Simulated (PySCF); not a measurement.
$^{15}$N chemical shifts

- GIAO PBE0/pcSseg-1 shieldings
- GFN2-xTB structure
- code: PySCF 2.14.0 with density-fitted response routines
- one conformer, isolated molecule, one averaged value for each set of equivalent atoms, relativity neglected

Shieldings were converted by a linear fit to measured shifts: $^{15}$N: δ = -148.07 − 0.921σ (rms 6.3 ppm, 71 shifts vs CH3NO2, solution or neat liquid). A few per cent of atoms miss by over 2 rms, more outside the fitted compound classes.

Q: Give the $^{15}$N shifts of `FC(F)(F)Cn1ncc([SiH3])n1`, `[SiH3]c1cccc2c(Cl)nnn12`.

A: 
```
                                                               compound                              environment  δ (ppm)
[F:1][C:2]([F:3])([F:4])[CH2:5][n:6]1[n:7][cH:8][c:9]([SiH3:10])[n:11]1  N11: pyridine-type nitrogen of an azole    -41.8
[F:1][C:2]([F:3])([F:4])[CH2:5][n:6]1[n:7][cH:8][c:9]([SiH3:10])[n:11]1   N7: pyridine-type nitrogen of an azole    -56.5
[F:1][C:2]([F:3])([F:4])[CH2:5][n:6]1[n:7][cH:8][c:9]([SiH3:10])[n:11]1           N6: pyrrole-type ring nitrogen   -145.0
 [SiH3:1][c:2]1[cH:3][cH:4][cH:5][c:6]2[c:7]([Cl:8])[n:9][n:10][n:11]12   N9: pyridine-type nitrogen of an azole    -37.3
 [SiH3:1][c:2]1[cH:3][cH:4][cH:5][c:6]2[c:7]([Cl:8])[n:9][n:10][n:11]12  N10: pyridine-type nitrogen of an azole    -62.4
 [SiH3:1][c:2]1[cH:3][cH:4][cH:5][c:6]2[c:7]([Cl:8])[n:9][n:10][n:11]12          N11: pyrrole-type ring nitrogen   -125.4
```

Q: Order these by $^{15}$N shift, lowest first.
A. C#C/C(F)=C(/C#C)C#N
B. CO[Si@H](N)SC
C. C=CN([SiH3])[C@@H](C)C(C)C

A: B (-372.2 ppm, nitrogen bonded to Si, 2 H), C (-315.4 ppm, enamine nitrogen), A (-89.7 ppm, nitrile nitrogen).

Cost: 5 timed runs behind this (PBE0/pcSseg-1 NMR shielding; inputs of 11 to 26 atoms) needed 19 s to 1.9 min of wall time each (median 60 s), on one thread of various Arm Neoverse and Intel Xeon processors (where recorded). Some hosts were shared, so the times are rough.
